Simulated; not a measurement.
Computed with an electronic-structure code on PBE0-D4/def2-TZVP structures; ΔE is electronic, products minus reactants. CCSD(T)/CBS is the MP2 limit (def2-TZVPP, def2-QZVPP) plus CCSD(T) − MP2 in def2-TZVPP, frozen cores. This one scheme is used for every species. DFT in def2-TZVPP. B3LYP here is the variant with VWN-RPA as its local correlation; programs differ in this. Each species was taken in one conformer, which may not be the lowest.

`C[SiH2]CF` + `CF` → `FC[SiH2]CF` + CH₄  (formal exchange of groups at the Si–C bond)

| level | ΔE (kcal/mol) | difference from CCSD(T)/CBS |
| --- | --- | --- |
| PBE-D4 | 2.5 | -1.2 |
| ωB97X-V | 3.1 | -0.6 |
| B2PLYP | 3.3 | -0.4 |
| r2SCAN | 2.9 | -0.8 |
| B3LYP | 2.9 | -0.8 |
| HF/def2-TZVPP | 4.5 | 0.8 |
| CCSD/def2-TZVPP | 3.9 | 0.2 |
| CCSD(T)/def2-TZVPP | 3.7 | 0.0 |
| HF/def2-QZVPP | 4.6 | 0.9 |
| MP2/CBS(def2) | 4.1 | 0.4 |
| CCSD(T)/CBS | 3.7 | 0 |

Largest T1 diagnostic among the species: 0.011.

From PBE to PBE0 (25 % exact exchange), in def2-TZVPP and without D4, ΔE moves by +0.9 kcal/mol.

CCSD(T)/CBS has its own doubt, a few kJ/mol and more with outer-core shells, so smaller differences from it don't rank the levels.

Wall times of runs on species here (5 to 11 atoms): PBE-D4/def2-TZVPP single point (4 runs), 0.3 to 3.5 s each; CCSD(T)/def2-TZVPP single point (4 runs), 0.55 s to 8.8 min each. They ran on 2 to 4 threads of Arm Neoverse V1 or Arm Neoverse V2 (where recorded). Some hosts were shared, so the times are rough. The program was a development build.
